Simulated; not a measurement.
C4H12AlN (`CC(C)(C)[NH][AlH2]`) at its PBE0-D4/def2-TZVP geometry, where that method's forces vanish. Total charge 0; spin multiplicity 1.

```xyz
18

C     1.2727    0.5332    1.0764
C     0.2708   -0.1705    0.1610
C     0.9015   -1.4486   -0.3921
C    -0.9780   -0.5242    0.9540
N    -0.0867    0.7135   -0.9414
Al   -1.5933    1.4349   -1.5304
H     1.5751   -0.1134    1.9045
H     0.8355    1.4452    1.4889
H     2.1731    0.8104    0.5207
H     0.1958   -1.9704   -1.0422
H     1.1982   -2.1251    0.4138
H     1.7939   -1.2144   -0.9796
H    -1.7127   -1.0340    0.3254
H    -0.7252   -1.1868    1.7843
H    -1.4495    0.3714    1.3669
H     0.7388    0.9545   -1.4767
H    -1.4268    2.3527   -2.8120
H    -2.9830    1.1716   -0.8215
```

**Question.** What forces (eV/Å) does B3LYP-D4/def2-TZVPP give on these atoms? (Best estimate.)

**Answer.** The calculation gave: 
```
C1   0.161  0.123  0.147
C2   0.020 -0.060  0.079
C3   0.099 -0.207 -0.099
C4  -0.211 -0.068  0.145
N5  -0.026  0.158 -0.207
Al6 -0.117  0.081 -0.082
H7  -0.008  0.045 -0.036
H8   0.039 -0.046 -0.012
H9  -0.041 -0.006  0.040
H10  0.050  0.014  0.032
H11 -0.012  0.024 -0.052
H12 -0.045 -0.026  0.024
H13  0.036  0.028  0.057
H14 -0.029  0.036 -0.041
H15  0.018 -0.070 -0.015
H16 -0.011  0.008 -0.008
H17 -0.019 -0.055  0.080
H18  0.097  0.022 -0.053
```

B3LYP here is the variant with VWN-RPA as its local correlation; programs differ in this.

Wall times of runs on this molecule (18 atoms): PBE0-D4/def2-TZVPP single point, 7.5 s; B3LYP-D4/def2-TZVPP single point, 13 s; PBE0-D4/def2-TZVP relaxation, 35 s. They ran on 4 threads of Arm Neoverse V1. The hosts were shared, and the program was a development build.
